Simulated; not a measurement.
Results of a calculation; reference values are marked as such.
Mt, configuration [Rn] 5f14 6d7 7s2 (a chosen configuration; the ground configuration is not known). Code: a radial shooting solver on a logarithmic mesh with Libxc functionals. Model: Dirac Kohn-Sham, relativistic LDA (MacDonald-Vosko exchange, VWN5 correlation), spin-unpolarised, spherical densities, finite nucleus; open shells are shared between the two j in proportion to 2j + 1; Fermi nuclear charge, rms radius 6.02 fm.

Radial electron density D(r) = 4 pi r^2 rho(r):

```
   r/bohr * D(r) (the largest magnitude, 220, reaches the edge; | marks zero)
 0.002078 |                             *
 0.002458 |                                 *
 0.002908 |                                     *
  0.00344 |                                        *
  0.00407 |                                           *
 0.004814 |                                              *
 0.005695 |                                               *
 0.006736 |                                               *
 0.007969 |                                             *
 0.009427 |                                           *
  0.01115 |                                         *
  0.01319 |                                       *
   0.0156 |                                        *
  0.01846 |                                          *
  0.02184 |                                              *
  0.02562 |                                                   *
  0.03031 |                                                     *
  0.03586 |                                                     *
  0.04242 |                                                  *
  0.05018 |                                              *
  0.05936 |                                            *
  0.07021 |                                                *
  0.08306 |                                                     *
  0.09825 |                                                      *
   0.1162 |                                                *
   0.1375 |                                        *
   0.1626 |                                     *
   0.1924 |                                        *
   0.2276 |                                          *
   0.2692 |                                    *
   0.3185 |                         *
   0.3737 |                  *
   0.4421 |                *
    0.523 |                *
   0.6186 |               *
   0.7318 |           *
   0.8657 |        *
    1.024 |     *
    1.211 |   *
    1.433 |  *
    1.695 | *
    2.005 |*
    2.372 |*
    2.806 |*
    3.319 *
    3.927 *
    4.645 *
    5.451 *
    6.448 *
    7.628 *
    9.023 *
```

D(r) has 5 maxima, at r = 0.00607, 0.0323, 0.0929, 0.220, 0.507 bohr, and minima at 0.0141, 0.0570, 0.161, 0.439 bohr, inside which lie 2.20, 10.63, 30.42, 63.63 electrons.

Run time: the calculation behind this took 0.3 s on one thread of Arm Neoverse N1. The host was shared, so the time is rough.
